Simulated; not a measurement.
One change: `C=C[SiH2]N[SiH3]` becomes `[SiH3]N[SiH2][GaH2]`.

PBE0-D4/def2-TZVP geometries, multiplicity 1. Each molecule was computed in one conformer, which needn't be the lowest.

Scalar relativity is left out up to krypton.

| property | `C=C[SiH2]N[SiH3]` |
| --- | --- |
| LUMO energy (B3LYP/def2-TZVPP) / eV | -0.84 |
| HOMO–LUMO gap (PBE/def2-TZVPP) / eV | 4.48 |
| size of the dipole moment (B3LYP/def2-TZVPP) / D | 1.35 |
| size of the dipole moment (PBE/def2-TZVPP) / D | 1.37 |
| LUMO energy (ωB97M-V/def2-TZVPP) / eV | 1.33 |
| zero-point energy (PBE0-D4/def2-TZVP) / kJ/mol | 265.7 |

Question: What does the change do to each property? (Estimate.)

Answer: Computed: 
```tsv
property	`[SiH3]N[SiH2][GaH2]`	shift
LUMO energy (B3LYP/def2-TZVPP) / eV	-1.75	-0.91
HOMO–LUMO gap (PBE/def2-TZVPP) / eV	3.86	-0.62
size of the dipole moment (B3LYP/def2-TZVPP) / D	2.05	0.70
size of the dipole moment (PBE/def2-TZVPP) / D	2.05	0.68
LUMO energy (ωB97M-V/def2-TZVPP) / eV	0.17	-1.16
zero-point energy (PBE0-D4/def2-TZVP) / kJ/mol	189.6	-76.1
```

With PBE0 the HOMO rises by 0.11 eV and the LUMO falls by 0.93 eV, so the gap narrows by about 1.04 eV. PBE moves the HOMO by -0.14 eV and ωB97M-V by 0.34 eV. The zero-point energy changes by -76.1 kJ/mol with -6 modes. Dipoles are sizes alone; their direction can turn.

Positive LUMOs are unbound, so they and the gaps depend on the basis.

B3LYP here is the variant with VWN-RPA as its local correlation; programs differ in this.

Wall-clock times of runs on species here (12 to 14 atoms): PBE0-D4/def2-TZVPP single point (2 runs), 3.3 to 5.5 s each; B97M-V/def2-TZVPP single point (2 runs), 10 to 16 s each; wB97M-V/def2-TZVPP single point (2 runs), 13 to 21 s each; PBE0-D4/def2-TZVP relaxation (2 runs), 26 s to 2.3 min each; PBE0-D4/def2-TZVP vibrational analysis (2 runs), 3.1 to 4 min each. They ran on 4 threads of Arm Neoverse V1 or Arm Neoverse V2. The hosts were shared, and the program was a development build.
